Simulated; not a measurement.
`C[S][Sn][Cl]` → C• + Cl• + 3 H• + S• + Sn•  (atomization)

Gas-phase electronic energies from the program, PBE0-D4/def2-TZVP geometries. CBS: MP2 limit from def2 TZ/QZ plus the TZ coupled-cluster correction, frozen cores. This one scheme is used for every species, atoms too. Functionals use def2-TZVPP. No spin–orbit coupling; open shells (•) take unrestricted orbitals. Spin–orbit coupling would lower the free atoms: a little for C, Cl, S; strongly for Sn. Elements past krypton have def2 core potentials. For Sn outer-core shells are correlated without core-valence functions, so the limit isn't a true one: a few kJ/mol of doubt a bond, and 10 to 20 or more in all where bonds break to atoms. One conformer a species, not always the lowest.

Q: What is ΔE at CCSD(T)/CBS? (Best estimate.)

A: The calculation gave: +2302.9 kJ/mol.

Q: What do these levels give: r2SCANh-D4, BHLYP-D4, r2SCANh, MP2/def2-TZVPP, MP2/def2-QZVPP, HF/CBS(def2)? (An estimate is asked.)

A: Computed: r2SCANh-D4 2289.8, BHLYP-D4 2219.9, r2SCANh 2284.5, MP2/def2-TZVPP 2254.9, MP2/def2-QZVPP 2306.0, HF/CBS(def2) 1628.2 kJ/mol.

Largest T1 diagnostic among the species: 0.015.

Leaving LDA and LC-ωPBE aside and taking each functional with its dispersion term where it has one, the values, not all of them listed here, spread over 133.8 kJ/mol, from BHLYP-D4 to PBE-D4. LDA lies +311.9 kJ/mol from PBE without D4, its usual overbinding. At CCSD(T), def2-SVP lies −196.7 kJ/mol from the extrapolated value and def2-TZVPP −86.5 kJ/mol: correlation converges slowly with the basis, and small sets miss more of it in the bonded molecule than in its fragments.

For atomizations the MP2-based limit and the directly extrapolated one differ by several kJ/mol either way, and by 10 to 25 for some Ge, Se and Sn compounds, so smaller differences from it don't rank the levels.

Wall times of runs on species here (7 atoms): PBE-D4/def2-TZVPP single point, 5 s; LC-wPBE/def2-TZVPP single point, 6.5 s; BHLYP-D4/def2-TZVPP single point, 6.5 s; CCSD(T)/def2-SVP single point, 10 s; r2SCANh-D4/def2-TZVPP single point, 11 s; PBE0-D4/def2-TZVP relaxation, 57 s. They ran on 2 threads (processor not recorded). The program was a development build.
